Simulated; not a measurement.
All-electron atom: Fe I in [Ar] 3d4 4s2 4f2 (not the ground configuration). All-electron calculation, Dirac Kohn-Sham, LDA (Slater exchange, Perdew-Wang correlation), spin-unpolarised, spherical densities, point nucleus; open shells fill j = l - 1/2 first. Program: a radial shooting solver on a logarithmic mesh with Libxc functionals.

Radial electron density D(r) = 4 pi r^2 rho(r):

```
   r/bohr * D(r) (the largest magnitude, 34.4, reaches the edge; | marks zero)
 0.004919 |    *
 0.006666 |       *
 0.009107 |            *
  0.01244 |                   *
    0.017 |                             *
  0.02322 |                                       *
  0.03172 |                                               *
  0.04334 |                                                 *
  0.05874 |                                             *
  0.08024 |                                       *
   0.1096 |                                         *
   0.1498 |                                                   *
   0.2046 |                                                      *
   0.2795 |                                       *
   0.3819 |                     *
   0.5175 |                     *
    0.707 |                         *
   0.9659 |                 *
     1.32 |      *
    1.803 |  *
    2.463 | *
    3.365 |*
     4.56 *
     6.23 *
    8.511 *
    11.63 *
    15.88 *
     21.7 *
    29.65 *
```

D(r) has 4 maxima, at r = 0.0407, 0.186, 0.679, 9.15 bohr, and minima at 0.0890, 0.441, 4.90 bohr, inside which lie 2.12, 10.62, 24.09 electrons.

Time and hardware: the calculation behind this took 0.11 s of wall time on one thread (processor not recorded).
